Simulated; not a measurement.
Two structures of CH$_{4}$BBrFN, closed shell, reached by relaxing down either side of one saddle point (PBE0-D4/def2-TZVP). Energies are electronic, without zero-point energy. Basis: def2-TZVPP and def2-QZVPP; cores frozen in the correlated methods. Filled d shells of the heavier atoms are correlated. The def2 sets are not built for correlating such inner shells, so the correlated values are less sure here. Extrapolation: Hartree–Fock as exp(−7.88 √X), correlation as X^−2.97. First:

```xyz
9
angstrom
B 0.0229 -1.3011 -0.2433
Br 1.0809 -2.6526 -1.1340
N 0.4207 0.0246 -0.2552
C -0.2821 1.1227 0.3718
H 1.2703 0.2660 -0.7369
F -1.0879 -1.6875 0.3740
H 0.3381 1.6101 1.1289
H -1.1796 0.7448 0.8591
H -0.5833 1.8729 -0.3643
```

Second:

```tsv
atom	x (Å)	y (Å)	z (Å)
B1	-0.9682	-1.3462	0.3492
Br2	2.2926	-0.9755	-1.5695
N3	-0.5098	-0.1966	0.2753
C4	-0.1930	1.1778	0.3278
H5	1.0872	-0.7682	-0.7998
F6	-1.3966	-2.5641	0.3928
H7	0.7777	1.3370	0.8052
H8	-0.9460	1.7294	0.8962
H9	-0.1441	1.6061	-0.6771
```

Q: Which bonds change from the first to the second?

A: CH₄BBrFN ([CH3][NH][B]([F])[Br]) → CH₃BFN ([CH3][N][B][F]) + HBr; bonds formed: Br2–H5; bonds broken: B1–Br2, N3–H5.

Q: Give the saddle point's structure and its height above each. (To be estimated.)

A: By the calculation: 298.7 kJ/mol above the first and 48.3 kJ/mol above the second (CCSD(T) at an estimated basis limit (MP2 extrapolated from triple and quadruple zeta, plus CCSD(T) − MP2 in triple zeta)).
```
atom    x (Å)    y (Å)    z (Å)
  B1  -0.5723  -1.3024   0.1151
 Br2   1.8551  -1.7455  -1.4378
  N3  -0.0903  -0.1179   0.0328
  C4  -0.2313   1.2696   0.3672
  H5   0.9268  -0.5662  -0.6655
  F6  -1.1064  -2.4515   0.2352
  H7   0.6372   1.6020   0.9386
  H8  -1.1295   1.4458   0.9595
  H9  -0.2893   1.8660  -0.5450
```

T1 diagnostic: at most 0.012.

Labels in which every atom is bracketed show which atoms are joined, not bond orders.

For scale, one of the runs: CCSD(T)/def2-TZVPP, 228 basis functions, launched by `dft run in.yaml --threads 8 --pin off --events-out ev --progress --plain --max-ram 19148MiB`. Time: 47 s of wall clock on 8 CPU threads of an Intel Xeon Platinum 8488C; the host was shared. Peak host memory: 4.3 GiB.
